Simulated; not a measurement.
System: H₂F₂ (charge 0, singlet). SMILES: F.F
Geometry from a B3LYP-D3(BJ)/def2-TZVP optimisation:
```
F
H 1 0.9278
H 1 1.8048 2 113.32
F 3 0.9318 1 165.24 2 0.00
```
Charge 0, spin multiplicity 1.

Parts of the frozen-core correlation energy in STO-3G (hartree). Frozen orbitals: 2; correlated occupied orbitals by spin: 8 and 8; virtual: 2 and 2. No spin-orbit coupling. Non-relativistic.

| term | value |
|---|---|
| reference (HF) | -197.15168 |
| MP2 opposite-spin | … |
| MP2 same-spin | … |
| CCSD correlation | … |
| (T) | -0.00006 |
| FCI minus CCSD(T) | -0.00003 |
| T1 diagnostic | 0.004 |
| largest doubles amplitude | 0.082 |

Problem. Some entries are withheld; supply them.

Solution. 
- MP2 opposite-spin, value: -0.03523
- MP2 same-spin, value: -0.00050
- CCSD correlation, value: -0.05242
